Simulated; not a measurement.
All-electron atom: Th+ in [Rn] 5f1 7p2 (not the ground configuration).

All-electron calculation, Dirac Kohn-Sham, PBE, spin-unpolarised, spherical densities, point nucleus; open shells fill j = l - 1/2 first. Program: a radial shooting solver on a logarithmic mesh with Libxc functionals.

Energy parts (hartree):
part                       energy
total                 -26536.0897
kinetic                32188.7291
electron-nucleus      -68178.9108
Hartree                 9913.5750
exchange-correlation    -459.4830

Orbitals (lengths in bohr, moments of r in powers of bohr; r(max) is where P^2 peaks; r(90%) holds 90 % of the orbital's charge):
orbital  occ.  eigenvalue (hartree)    r(max)  r(90%)      <r>   <1/r>  small-component weight
1s1/2       2             -4035.879  0.008434  0.0260  0.01409   118.3                1.21e-01
2s1/2       2             -747.6701   0.05016  0.0923  0.05841   29.75                2.84e-02
2p1/2       2             -720.2650   0.03601  0.0801  0.04745   29.64                2.85e-02
2p3/2       4             -594.0332   0.04469  0.0933  0.05741   22.21                2.43e-02
3s1/2       2             -187.4560    0.1414   0.224   0.1520   10.84                9.73e-03
3p1/2       2             -175.0497    0.1311   0.216   0.1430   10.74                9.67e-03
3p3/2       4             -146.1357    0.1484   0.241   0.1610   8.775                8.44e-03
3d3/2       4             -126.4078    0.1144   0.216   0.1390   8.678                8.33e-03
3d5/2       6             -120.4782    0.1190   0.223   0.1443   8.274                8.02e-03
4s1/2       2             -47.24280    0.3154   0.475   0.3314   4.639                3.49e-03
4p1/2       2             -41.69955    0.3116   0.479   0.3303   4.525                3.39e-03
4p3/2       4             -34.24863    0.3455   0.530   0.3663   3.850                2.92e-03
4d3/2       4             -25.39517    0.3338   0.540   0.3643   3.667                2.71e-03
4d5/2       6             -24.01794    0.3436   0.556   0.3753   3.526                2.59e-03
4f5/2       6             -12.40551    0.2943   0.572   0.3677   3.248                2.25e-03
4f7/2       8             -12.05448    0.2986   0.580   0.3732   3.194                2.20e-03
5s1/2       2             -10.52619    0.6609   0.987   0.6983   2.036                1.09e-03
5p1/2       2              -8.42061    0.6822    1.04   0.7294   1.922                9.97e-04
5p3/2       4              -6.71789    0.7541    1.15   0.8090   1.675                8.38e-04
5d3/2       4              -3.65045    0.8226    1.34   0.9171   1.447                6.51e-04
5d5/2       6              -3.40154    0.8467    1.38   0.9460   1.395                6.16e-04
6s1/2       2              -1.90943     1.424    2.20    1.550  0.8552                2.61e-04
6p1/2       2              -1.31289     1.560    2.49    1.734  0.7560                2.07e-04
6p3/2       4              -1.03304     1.748    2.81    1.954  0.6585                1.64e-04
5f5/2       1              -0.37093     1.162    2.67    1.628  0.8267                2.36e-04
5f7/2       0              -0.34867     1.187    2.76    1.676  0.8044                2.25e-04
7p1/2       2              -0.26515     4.113    6.48    4.543  0.2742                3.08e-05
7p3/2       0              -0.22989     4.557    7.12    5.011  0.2474                2.59e-05

The highest occupied level is 7p1/2 at -7.215 eV. The configuration is held as typed, so some empty levels lie below it. The density falls to 0.001 e/bohr^3 at r = 5.51 bohr.

Timing: the calculation behind this took 0.25 s of wall time on one thread (processor not recorded).
